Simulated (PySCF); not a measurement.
Mean polarisability (bohr³) of eight halogen compounds: PBE beside ωB97X, computed with PySCF for isolated molecules in the bases named; differences from unrounded values. The eight are the first of their class met in an unordered collection, after screening for sound electronic states; none was chosen by its value. Each molecule has one DFT geometry for both levels.

```json
[
 {"molecule": "C5H3Br, SMILES C#CC(Br)=C=C", "basis": "def2-TZVP", "ωB97X": "82.3"},
 {"molecule": "2-bromoprop-1-ene (C3H5Br), SMILES C(=C)(Br)C", "basis": "def2-TZVP", "ωB97X": "56.4"},
 {"molecule": "(E)-2-chlorobut-2-ene (C₄H₇Cl), SMILES C(=C(\\Cl)C)/C", "basis": "def2-TZVP", "ωB97X": "62.1"},
 {"molecule": "1-chloro-1-fluorocyclobutane (C₄H₆ClF), SMILES C1C(F)(CC1)Cl", "basis": "def2-TZVP", "ωB97X": "56.9"},
 {"molecule": "C5H5Cl, SMILES C=C(Cl)C#CC", "basis": "def2-TZVP", "ωB97X": "75.7"},
 {"molecule": "dibromo(difluoro)methane (CBr2F2), SMILES FC(Br)(Br)F", "basis": "def2-TZVP", "ωB97X": "52.7"},
 {"molecule": "Se(F)(Et) (C₂H₅FSe), SMILES C(C)[Se]F", "basis": "def2-TZVP", "ωB97X": "50.0"},
 {"molecule": "C5H7F, SMILES [C@@H]1(C)CC(=C1)F", "basis": "def2-TZVP", "ωB97X": "57.1"}
]
```

Estimate the PBE values and say how PBE differs from ωB97X over the set. (The exact figures need the calculation; the answer reports its results.)


```
molecule                                                       PBE  difference
------------------------------------------------------------  ----  ----------
C5H3Br, SMILES C#CC(Br)=C=C                                   86.3         4.0
2-bromoprop-1-ene (C3H5Br), SMILES C(=C)(Br)C                 58.4         2.0
(E)-2-chlorobut-2-ene (C₄H₇Cl), SMILES C(=C(\Cl)C)/C          64.7         2.5
1-chloro-1-fluorocyclobutane (C₄H₆ClF), SMILES C1C(F)(CC1)Cl  59.5         2.6
C5H5Cl, SMILES C=C(Cl)C#CC                                    80.0         4.3
dibromo(difluoro)methane (CBr2F2), SMILES FC(Br)(Br)F         55.1         2.3
Se(F)(Et) (C₂H₅FSe), SMILES C(C)[Se]F                         52.2         2.2
C5H7F, SMILES [C@@H]1(C)CC(=C1)F                              59.5         2.4
```
PBE lies below ωB97X in 0 and above it in 8 of the eight; the mean signed difference is 2.8 and the largest 4.3 bohr³.
